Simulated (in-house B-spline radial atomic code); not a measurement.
Orbital energies and mean radii along the 65-electron series, configuration 1s2 2s2 2p6 3s2 3p6 3d10 4s2 4p6 4d10 4f14 5s2 5p1/2(2) 5p3/2(1). The effective charge is n√(-2ε), a non-relativistic measure. Computed with an all-electron radial atomic-structure program (B-spline basis): Dirac-Hartree-Fock, jj configuration that fills j = l - 1/2 first, finite nuclei.

For ions that NIST doesn't list, the configuration is carried over from the isoelectronic series.

```json
{"ion": "Lr38+", "Z": "103", "energy of 5s1/2 (Eh)": "-60.448", "mean radius of 5s1/2 (bohr)": "0.5002", "energy of 4f5/2 (Eh)": "-70.819", "mean radius of 4f5/2 (bohr)": "0.27763", "energy of 4d5/2 (Eh)": "-86.577", "mean radius of 4d5/2 (bohr)": "0.29886", "energy of 4f7/2 (Eh)": "-69.938", "mean radius of 4f7/2 (bohr)": "0.28232", "effective charge of 5s1/2": "54.976"}
{"ion": "Rf39+", "Z": "104", "energy of 5s1/2 (Eh)": "-63.133", "mean radius of 5s1/2 (bohr)": "0.49082", "energy of 4f5/2 (Eh)": "-73.99", "mean radius of 4f5/2 (bohr)": "0.27306", "energy of 4d5/2 (Eh)": "-90.018", "mean radius of 4d5/2 (bohr)": "0.29453", "energy of 4f7/2 (Eh)": "-73.058", "mean radius of 4f7/2 (bohr)": "0.27776", "effective charge of 5s1/2": "56.184"}
{"ion": "Db40+", "Z": "105", "energy of 5s1/2 (Eh)": "-65.886", "mean radius of 5s1/2 (bohr)": "0.48172", "energy of 4f5/2 (Eh)": "-77.225", "mean radius of 4f5/2 (bohr)": "0.26864", "energy of 4d5/2 (Eh)": "-93.521", "mean radius of 4d5/2 (bohr)": "0.29032", "energy of 4f7/2 (Eh)": "-76.239", "mean radius of 4f7/2 (bohr)": "0.27335", "effective charge of 5s1/2": "57.396"}
{"ion": "Sg41+", "Z": "106", "energy of 5s1/2 (Eh)": "-68.707", "mean radius of 5s1/2 (bohr)": "0.47287", "energy of 4f5/2 (Eh)": "-80.524", "mean radius of 4f5/2 (bohr)": "0.26436", "energy of 4d5/2 (Eh)": "-97.089", "mean radius of 4d5/2 (bohr)": "0.28623", "energy of 4f7/2 (Eh)": "-79.482", "mean radius of 4f7/2 (bohr)": "0.26909", "effective charge of 5s1/2": "58.612"}
{"ion": "Bh42+", "Z": "107", "energy of 5s1/2 (Eh)": "-71.598", "mean radius of 5s1/2 (bohr)": "0.46426", "energy of 4f5/2 (Eh)": "-83.885", "mean radius of 4f5/2 (bohr)": "0.26023", "energy of 4d5/2 (Eh)": "-100.72", "mean radius of 4d5/2 (bohr)": "0.28225", "energy of 4f7/2 (Eh)": "-82.785", "mean radius of 4f7/2 (bohr)": "0.26497", "effective charge of 5s1/2": "59.832"}
{"ion": "Hs43+", "Z": "108", "energy of 5s1/2 (Eh)": "?", "mean radius of 5s1/2 (bohr)": "?", "energy of 4f5/2 (Eh)": "?", "mean radius of 4f5/2 (bohr)": "?", "energy of 4d5/2 (Eh)": "?", "mean radius of 4d5/2 (bohr)": "?", "energy of 4f7/2 (Eh)": "?", "mean radius of 4f7/2 (bohr)": "?", "effective charge of 5s1/2": "?"}
{"ion": "Mt44+", "Z": "109", "energy of 5s1/2 (Eh)": "-77.594", "mean radius of 5s1/2 (bohr)": "0.44772", "energy of 4f5/2 (Eh)": "-90.798", "mean radius of 4f5/2 (bohr)": "0.25234", "energy of 4d5/2 (Eh)": "-108.17", "mean radius of 4d5/2 (bohr)": "0.27461", "energy of 4f7/2 (Eh)": "-89.574", "mean radius of 4f7/2 (bohr)": "0.25711", "effective charge of 5s1/2": "62.287"}
{"ion": "Ds45+", "Z": "110", "energy of 5s1/2 (Eh)": "-80.702", "mean radius of 5s1/2 (bohr)": "0.43977", "energy of 4f5/2 (Eh)": "-94.349", "mean radius of 4f5/2 (bohr)": "0.24858", "energy of 4d5/2 (Eh)": "-111.99", "mean radius of 4d5/2 (bohr)": "0.27094", "energy of 4f7/2 (Eh)": "-93.06", "mean radius of 4f7/2 (bohr)": "0.25336", "effective charge of 5s1/2": "63.523"}
{"ion": "Rg46+", "Z": "111", "energy of 5s1/2 (Eh)": "-83.887", "mean radius of 5s1/2 (bohr)": "0.43201", "energy of 4f5/2 (Eh)": "-97.962", "mean radius of 4f5/2 (bohr)": "0.24493", "energy of 4d5/2 (Eh)": "-115.87", "mean radius of 4d5/2 (bohr)": "0.26736", "energy of 4f7/2 (Eh)": "-96.606", "mean radius of 4f7/2 (bohr)": "0.24973", "effective charge of 5s1/2": "64.764"}
{"ion": "Cn47+", "Z": "112", "energy of 5s1/2 (Eh)": "?", "mean radius of 5s1/2 (bohr)": "?", "energy of 4f5/2 (Eh)": "?", "mean radius of 4f5/2 (bohr)": "?", "energy of 4d5/2 (Eh)": "?", "mean radius of 4d5/2 (bohr)": "?", "energy of 4f7/2 (Eh)": "?", "mean radius of 4f7/2 (bohr)": "?", "effective charge of 5s1/2": "?"}
{"ion": "Fl49+", "Z": "114", "energy of 5s1/2 (Eh)": "-93.911", "mean radius of 5s1/2 (bohr)": "0.40983", "energy of 4f5/2 (Eh)": "-109.18", "mean radius of 4f5/2 (bohr)": "0.23461", "energy of 4d5/2 (Eh)": "-127.9", "mean radius of 4d5/2 (bohr)": "0.25717", "energy of 4f7/2 (Eh)": "-107.6", "mean radius of 4f7/2 (bohr)": "0.23946", "effective charge of 5s1/2": "68.524"}
{"ion": "Mc50+", "Z": "115", "energy of 5s1/2 (Eh)": "?", "mean radius of 5s1/2 (bohr)": "?", "energy of 4f5/2 (Eh)": "?", "mean radius of 4f5/2 (bohr)": "?", "energy of 4d5/2 (Eh)": "?", "mean radius of 4d5/2 (bohr)": "?", "energy of 4f7/2 (Eh)": "?", "mean radius of 4f7/2 (bohr)": "?", "effective charge of 5s1/2": "?"}
{"ion": "Lv51+", "Z": "116", "energy of 5s1/2 (Eh)": "-101.01", "mean radius of 5s1/2 (bohr)": "0.39586", "energy of 4f5/2 (Eh)": "-116.97", "mean radius of 4f5/2 (bohr)": "0.22821", "energy of 4d5/2 (Eh)": "-136.23", "mean radius of 4d5/2 (bohr)": "0.25079", "energy of 4f7/2 (Eh)": "-115.24", "mean radius of 4f7/2 (bohr)": "0.2331", "effective charge of 5s1/2": "71.065"}
{"ion": "Ts52+", "Z": "117", "energy of 5s1/2 (Eh)": "-104.68", "mean radius of 5s1/2 (bohr)": "0.3891", "energy of 4f5/2 (Eh)": "-120.96", "mean radius of 4f5/2 (bohr)": "0.22514", "energy of 4d5/2 (Eh)": "-140.5", "mean radius of 4d5/2 (bohr)": "0.24772", "energy of 4f7/2 (Eh)": "-119.14", "mean radius of 4f7/2 (bohr)": "0.23005", "effective charge of 5s1/2": "72.347"}
{"ion": "Og53+", "Z": "118", "energy of 5s1/2 (Eh)": "-108.45", "mean radius of 5s1/2 (bohr)": "0.38248", "energy of 4f5/2 (Eh)": "-125.02", "mean radius of 4f5/2 (bohr)": "0.22215", "energy of 4d5/2 (Eh)": "-144.82", "mean radius of 4d5/2 (bohr)": "0.24472", "energy of 4f7/2 (Eh)": "-123.11", "mean radius of 4f7/2 (bohr)": "0.22708", "effective charge of 5s1/2": "73.637"}
```

(1) Fill in the row of Hs43+.

(2) Fill in the row of Cn47+.

(3) Fill in the row of Mc50+.

(4) How does the screening of 5s1/2 change?

## Answers

(1) energy of 5s1/2 (Eh): -74.561; mean radius of 5s1/2 (bohr): 0.45588; energy of 4f5/2 (Eh): -87.31; mean radius of 4f5/2 (bohr): 0.25622; energy of 4d5/2 (Eh): -104.41; mean radius of 4d5/2 (bohr): 0.27838; energy of 4f7/2 (Eh): -86.149; mean radius of 4f7/2 (bohr): 0.26098; effective charge of 5s1/2: 61.058.

(2) energy of 5s1/2 (Eh): -87.149; mean radius of 5s1/2 (bohr): 0.42444; energy of 4f5/2 (Eh): -101.64; mean radius of 4f5/2 (bohr): 0.24139; energy of 4d5/2 (Eh): -119.82; mean radius of 4d5/2 (bohr): 0.26388; energy of 4f7/2 (Eh): -100.21; mean radius of 4f7/2 (bohr): 0.24621; effective charge of 5s1/2: 66.011.

(3) energy of 5s1/2 (Eh): -97.416; mean radius of 5s1/2 (bohr): 0.40277; energy of 4f5/2 (Eh): -113.05; mean radius of 4f5/2 (bohr): 0.23137; energy of 4d5/2 (Eh): -132.04; mean radius of 4d5/2 (bohr): 0.25394; energy of 4f7/2 (Eh): -111.39; mean radius of 4f7/2 (bohr): 0.23624; effective charge of 5s1/2: 69.791.

(4) Z less the effective charge goes from 48.02 at Z = 103 to 44.36 at Z = 118.

Timing: 15 timed runs behind this took 0.63 to 2.2 s of wall time each (median 0.89 s), on one thread (processor not recorded).
